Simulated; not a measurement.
**1,2-elimination**

Start structure (CH₆FNSi, closed shell), relaxed at PBE0-D4/def2-TZVP:

```
10
angstrom
Si 0.2488 0.6132 0.0925
F 1.8396 0.8057 0.2464
N -0.2598 0.4709 -1.5246
H -0.1333 -0.3818 -2.0448
H -0.3457 1.8578 0.6348
C -0.1973 -0.9178 1.0347
H -0.2908 1.2715 -2.1340
H 0.1828 -0.8669 2.0574
H 0.2365 -1.8042 0.5636
H -1.2808 -1.0483 1.0741
```

The step: CH₆FNSi ([CH3][SiH]([NH2])[F]) → CH₅NSi ([CH3][SiH][NH]) + HF; bonds formed: F2–H4; bonds broken: Si1–F2, N3–H4. Computed with an electronic-structure code (basis: def2-TZVPP and def2-QZVPP); correlated methods freeze the cores. Extrapolation: Hartree–Fock as exp(−7.88 √X), correlation as X^−2.97. Energies below are by CCSD(T) at an estimated basis limit (MP2 extrapolated from triple and quadruple zeta, plus CCSD(T) − MP2 in triple zeta).

Question: What are the electronic barrier and the energy of the step, from the start structure to the end structure? (An estimate is asked for; the value comes from the calculation.)

Answer: Computed: Barrier 3.560 eV; step energy 3.225 eV (uphill); reverse barrier, their difference, 0.335 eV. Barrier and step energy count from the start structure, the reverse barrier from the end structure.

The saddle point: One imaginary mode of 158i cm⁻¹.
```
  pair  start (Å)  saddle (Å)  end (Å)
 F2–H4       3.25        0.99     0.97
Si1–F2       1.61        2.39     3.40
 N3–H4       1.01        1.66     1.60
```

Zero-point energy (harmonic, PBE0-D4): ZPE is 2.032 eV at the start and 1.915 eV at the saddle, so the barrier goes from 3.560 to 3.443 eV.

First-order rate constant out of the start structure at 498 K by transition-state theory, with harmonic vibrational free energies alone and no tunnelling: ΔA‡ = 3.439 eV, so k = (kB T/h) exp(−ΔA‡/kB T) ≈ 10^-22 s⁻¹ (an order of magnitude at best: rotation, the number of equivalent paths and anharmonicity are left out).

The T1 diagnostic stays at or below 0.016.

Labels in which every atom is bracketed show which atoms are joined, not bond orders.

For scale, one of the runs: CCSD(T)/def2-TZVPP, 219 basis functions, launched by `dft run in.yaml --threads 4 --pin off --events-out ev --progress --plain --max-ram 9574MiB`. The run took 70 s on 4 CPU threads of an Arm Neoverse V1 (shared host), with 3.4 GiB of host memory at its peak.
